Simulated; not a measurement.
Results of a calculation; reference values are marked as such.
Isoelectronic series with 17 electrons, all held in the configuration [Ne] 3s2 3p5, which need not be the ground one along the series. Code: a radial shooting solver on a logarithmic mesh with Libxc functionals. Model: scalar-relativistic Kohn-Sham, PBE, spin-unpolarised, spherical densities, finite nucleus; Fermi nuclear charge, rms radius of each element as measured or else 0.836 A^(1/3) + 0.57 fm. Total energies (hartree) and orbital eigenvalues (eV) (* marks an orbital that is empty in some or all of the ions):

ion	E (hartree)	3d*	3p	3s	2p
Fm83+	-25483.4211	-11409.26	-12358.14	-13891.72	-29828.35
Md84+	-26102.7637	-11680.72	-12660.99	-14270.36	-30535.65
No85+	-26733.5610	-11955.53	-12968.15	-14657.10	-31252.74
Lr86+	-27375.5921	-12233.70	-13279.67	-15051.89	-31979.73
Rf87+	-28030.1107	-12515.23	-13595.57	-15455.51	-32716.64
Db88+	-28696.9702	-12800.13	-13915.89	-15867.96	-33463.57
Sg89+	-29376.4981	-13088.41	-14240.65	-16289.51	-34220.60
Bh90+	-30069.0392	-13380.08	-14569.91	-16720.45	-34987.80
Hs91+	-30775.2227	-13675.15	-14903.69	-17161.23	-35765.23
Mt92+	-31493.9110	-13973.63	-15242.04	-17611.27	-36553.06
Ds93+	-32227.0488	-14275.53	-15585.00	-18071.80	-37351.28
Rg94+	-32975.5039	-14580.84	-15932.58	-18543.45	-38159.96
Cn95+	-33738.4445	-14889.58	-16284.84	-19025.83	-38979.24
Fl97+	-35311.2957	-15517.40	-17003.57	-20025.28	-40649.86
Mc98+	-36122.7470	-15836.48	-17370.11	-20543.54	-41501.34

Timing: 15 timed runs behind this took 0.07 to 0.08 s of wall time each (median 0.07 s), on one thread (processor not recorded).
